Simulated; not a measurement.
Values are calculated unless marked as measured or tabulated.
All-electron atom: Hf in [Xe] 4f14 5d2 6s2 (the NIST ground configuration). Code: a radial shooting solver on a logarithmic mesh with Libxc functionals. Model: Dirac Kohn-Sham, PBE, spin-unpolarised, spherical densities, point nucleus; open shells are shared between the two j in proportion to 2j + 1.

Unscreened Slater integrals over Kohn-Sham orbitals (eV). Large and small components are both included. Empty in this configuration: 6p1/2.

\begin{tabular}{lr}
integral & value \\ \hline
F0(5d5/2,5d5/2) & 9.7716 \\
F2(5d5/2,5d5/2) & 4.6964 \\
F4(5d5/2,5d5/2) & 2.9843 \\
F0(5d5/2,5d3/2) & 10.025 \\
F2(5d5/2,5d3/2) & 4.8292 \\
G2(5d5/2,5d3/2) & 4.8244 \\
G4(5d5/2,5d3/2) & 3.0707 \\
F0(5d5/2,6s1/2) & 7.9597 \\
G2(5d5/2,6s1/2) & 2.8015 \\
F0(5d5/2,4f7/2) & 13.330 \\
F2(5d5/2,4f7/2) & 2.6326 \\
F4(5d5/2,4f7/2) & 1.1972 \\
G1(5d5/2,4f7/2) & 1.1339 \\
G3(5d5/2,4f7/2) & 0.90324 \\
G5(5d5/2,4f7/2) & 0.68329 \\
F0(5d5/2,6p1/2) & 6.2722 \\
G3(5d5/2,6p1/2) & 1.2916 \\
F0(5d3/2,5d3/2) & 10.297 \\
F2(5d3/2,5d3/2) & 4.9826 \\
F0(5d3/2,6s1/2) & 8.0837 \\
G2(5d3/2,6s1/2) & 2.6772 \\
F0(5d3/2,4f7/2) & 13.945 \\
F2(5d3/2,4f7/2) & 2.8906 \\
G3(5d3/2,4f7/2) & 1.0207 \\
G5(5d3/2,4f7/2) & 0.77045 \\
F0(5d3/2,6p1/2) & 6.3327 \\
G1(5d3/2,6p1/2) & 1.7908 \\
F0(6s1/2,6s1/2) & 7.1228 \\
F0(6s1/2,4f7/2) & 9.3806 \\
G3(6s1/2,4f7/2) & 0.26448 \\
F0(6s1/2,6p1/2) & 5.8958 \\
G1(6s1/2,6p1/2) & 3.5574 \\
F0(4f7/2,4f7/2) & 37.147 \\
F2(4f7/2,4f7/2) & 17.568 \\
F4(4f7/2,4f7/2) & 11.006 \\
F6(4f7/2,4f7/2) & 7.9140 \\
F0(4f7/2,6p1/2) & 6.9258 \\
G4(4f7/2,6p1/2) & 0.12162 \\
F0(6p1/2,6p1/2) & 5.1663 \\
\end{tabular}

Timing: the calculation behind this took 0.34 s of wall time on one thread (processor not recorded).
